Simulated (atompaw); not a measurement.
# Cutoff test, Sr (Z = 38), PAW (atompaw)

strontium (Sr), PAW, made with atompaw 4.2.0.5 (PBEsol, scalar-relativistic). Core [Ar] 3d10, reference 4s2 4p6 4d0.5 5s1.5 5p0. Waves: 4s (bound): rc 1.80 bohr; 5s (bound): rc 3.00 bohr; 4p (bound): rc 2.40 bohr; 5p (bound, empty): rc 3.00 bohr; 4d (bound): rc 3.00 bohr; 4d channel at 2.45 Ry: rc 3.00 bohr. Local part: bessel scheme, radius 2.05 bohr. Core correction: smooth core density matched at 2.15 bohr. Augmentation charge: sinc compensation charge, radius 2.75 bohr; PAW radius 3.00 bohr; waves and projectors: custom rrkj vanderbiltortho.

The pseudo-atom Hamiltonian at the reference potential is diagonalised in spherical Bessel functions j_l(qr) that vanish at 20 bohr, with q² up to the cutoff. All-electron valence levels (Ry): 4s -2.9604, 5s -0.2482, 4p -1.6361, 5p -0.0888, 4d -0.0762.

Problem. How do the lowest levels (Ry) of each channel move with the cutoff, and are there ghosts?

Solution.

```
cutoff (Ry)     s #1     s #2     p #1     p #2    p #3     d #1    f #1  Σ f·Δε (mRy)
          8  -2.9066  -0.2482  -1.6166  -0.0650  0.0517  -0.0726  0.0866         226.4
         10  -2.9424  -0.2482  -1.6268  -0.0722  0.0483  -0.0757  0.0866          92.0
         12  -2.9549  -0.2482  -1.6336  -0.0822  0.0439  -0.0760  0.0866          26.1
         15  -2.9590  -0.2482  -1.6357  -0.0883  0.0415  -0.0760  0.0866           5.1
         21  -2.9603  -0.2483  -1.6359  -0.0886  0.0414  -0.0761  0.0866           1.5
         25  -2.9603  -0.2483  -1.6360  -0.0887  0.0413  -0.0761  0.0866           0.6
         30  -2.9603  -0.2483  -1.6361  -0.0887  0.0413  -0.0761  0.0866           0.4
         35  -2.9604  -0.2483  -1.6361  -0.0888  0.0413  -0.0761  0.0866           0.2
        400  -2.9604  -0.2483  -1.6361  -0.0888  0.0413  -0.0761  0.0866           0.0
```

Result: no extra level below or beside the all-electron valence levels (s, p, d, f tested); 10 mRy is reached at 15 Ry and 1 mRy at 25 Ry.

Cost: the atompaw run behind this needed 6.9 s (wall time) on one thread (processor not recorded).
